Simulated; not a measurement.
Reactions of C3H5BO4 (`O[B-]1(O)OC=CC=[O+]1`).

Computed with an electronic-structure code on PBE0-D4/def2-TZVP structures; ΔE is electronic, products minus reactants. CBS: MP2 limit from def2 TZ/QZ plus the TZ coupled-cluster correction, frozen cores. This one scheme is used for every species. Double bonds are as drawn, so ΔE can hold a change between cis and trans. Functionals use def2-TZVPP. Elements past krypton have def2 core potentials. For Br, Sb, Se, Te outer-core shells are correlated without core-valence functions, which leaves a few kJ/mol of doubt a bond. Scalar relativity is left out up to krypton. One conformer a species, not always the lowest.

| reaction | PBE0-D4 (kJ/mol) |
| --- | --- |
| `O[B-]1(O)OC=CC=[O+]1` + HBr → `OB(O)Br` + `O=C/C=C\O` | 10 |
| `O[B-]1(O)OC=CC=[O+]1` + NH₃ → `NB(O)O` + `O=C/C=C\O` | -2 |
| `O[B-]1(O)OC=CC=[O+]1` + `CC[SeH]` → `CC[Se]B(O)O` + `O=C/C=C\O` | 28 |
| `O[B-]1(O)OC=CC=[O+]1` + `C1N[SiH2]O1` → `O=CN1CO[SiH2]1` + `C=COB(O)O` | -27 |
| `O[B-]1(O)OC=CC=[O+]1` + HCl → `O[B-]1(Cl)OC=CC=[O+]1` + H₂O | 5 |
| `O[B-]1(O)OC=CC=[O+]1` + `[NH2][SbH2]` → `O=C[NH][SbH2]` + `C=COB(O)O` | -37 |
| `O[B-]1(O)OC=CC=[O+]1` + `OB(S)Cl` → `OB(O)S` + `O[B-]1(Cl)OC=CC=[O+]1` | -23 |
| `O[B-]1(O)OC=CC=[O+]1` + `FC(F)(F)[TeH]` → `OB(O)[Te]C(F)(F)F` + `O=C/C=C\O` | 35 |
| `O[B-]1(O)OC=CC=[O+]1` + CH₃OH → `COB(O)O` + `O=C/C=C\O` | -38 |
| `O[B-]1(O)OC=CC=[O+]1` + `OB(O)Cl` → `O[B-]1(Cl)OC=CC=[O+]1` + `OB(O)O` | -33 |

Give the CCSD(T)/CBS values in the same order. (Best estimate.)

The calculation gave: 11, 0, 29, -36, 5, -47, -25, 36, -40, -34 kJ/mol.

Largest T1 diagnostic: 0.018, for `O=C/C=C\O`.

Wall times of runs on species here (2 to 13 atoms): PBE0-D4/def2-TZVPP single point (24 runs), 0.2 to 10 s each on 2 to 8 threads, plus one NVIDIA H100 GPU for 3 of the runs; PBE0-D4/def2-TZVP vibrational analysis (19 runs), 0.8 s to 4 min each on 2 to 8 threads. They ran on various AMD EPYC, Arm Neoverse and Intel Xeon processors (where recorded). Some hosts and some GPUs were shared, so the times are rough. The program was a development build.
